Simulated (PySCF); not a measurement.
A GIAO shielding run with PySCF 2.14 (density fitting, non-relativistic, gas phase) on SMILES CC(=S)C1=C[SiH2]C=CC1, C$_{7}$H$_{10}$SSi:

```
$ OMP_NUM_THREADS=1 python probes_run.py task.json out

{"job": {"kind": "nmr", "xc": "PBE0", "basis": "pcSseg-1"}, "charge": 0, "multiplicity": 1}
C     -2.826714    -0.308646     0.624633
C     -1.827878    -0.420383    -0.481652
S     -2.341171    -0.909069    -1.961227
C     -0.434273    -0.073417    -0.241650
C     -0.074766     0.655998     0.829097
Si     1.693401     1.177353     1.172939
C      2.616946     0.053452     0.001664
C      1.988402    -0.594160    -0.972005
C      0.532504    -0.528919    -1.301901
H     -3.757985    -0.783850     0.326446
H     -3.035446     0.739305     0.844179
H     -2.455095    -0.779459     1.533867
H     -0.841099     0.962289     1.526705
H      2.020386     0.925400     2.582300
H      1.876528     2.601924     0.862352
H      3.683336    -0.088758     0.111681
H      2.545012    -1.237377    -1.646513
H      0.413174     0.134810    -2.168688
H      0.214934    -1.517243    -1.649690
```

Hardware: 1 thread of an Arm Neoverse V2, shared host. The job also computes population analyses, field gradients, ring-centre shieldings.

**Question.** How large is the calculation?

**Answer.** 82 electrons, 217 basis functions and 1167 auxiliary functions.

**Question.** How long does it take, and how much memory does it need?

**Answer.** 51 s of wall time, with 15 SCF cycles and 5 response iterations; peak memory 1 GiB. Times on a shared host scatter by some tens of per cent.
